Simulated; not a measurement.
Values are calculated unless marked as measured or tabulated.
Kinetic energies: the exact non-interacting value of the Kohn-Sham orbitals and orbital-free approximations, in hartree. Species: Se+ [Ar] 3d10 4s2 4p3; Mo [Kr] 4d5 5s1; Rg [Rn] 5f14 6d10 7s1; Lu38+ [Ar] 3d10 4s2 4p3; Md23+ [Xe] 4f14 5d10. Level of theory: non-relativistic Kohn-Sham, exchange-only B88, spin-polarised, spherical densities, point nucleus (a radial shooting solver on a logarithmic mesh with Libxc functionals). Every spin shell is full or empty, so the densities are truly spherical. Functionals are evaluated on that one density, not self-consistently.

| functional | Se+ | Mo | Rg | Lu38+ | Md23+ |
|---|---|---|---|---|---|
| exact | 2399.66 | 3975.61 | 40076.4 | 12977.6 | 31851.8 |
| Thomas-Fermi | 2255.3 | 3754.0 | 38416 | 12319 | 30487 |
| von Weizsacker | 1134.6 | 1750.7 | 12700 | 5181.6 | 10501 |
| TF + vW | 3389.9 | 5504.8 | 51116 | 17501 | 40988 |
| TF + vW/9 | 2381.3 | 3948.6 | 39827 | 12895 | 31654 |
| TF + vW/5 | 2482.2 | 4104.2 | 40956 | 13356 | 32587 |
| LC94 | 2399.6 | 3978.6 | 40093 | 12989 | 31869 |
| APBEK | 2401.5 | 3981.2 | 40098 | 12995 | 31874 |
| revAPBEK | 2406.9 | 3989.0 | 40144 | 13017 | 31913 |
| Perdew 92 | 2381.6 | 3948.9 | 39830 | 12896 | 31656 |
| Thakkar | 2387.7 | 3955.6 | 39732 | 12900 | 31592 |
| Pearson | 2372.5 | 3937.1 | 39780 | 12862 | 31610 |
| PG1 | 2822.2 | 4619.0 | 44460 | 14857 | 35509 |
| DePristo-Kress | 2397.1 | 3973.2 | 39997 | 12966 | 31795 |
| Ernzerhof | 2389.9 | 3960.9 | 39898 | 12932 | 31715 |

Cost: 5 timed runs behind this took 0.15 to 0.33 s of wall time each (median 0.19 s), on one thread (processor not recorded).
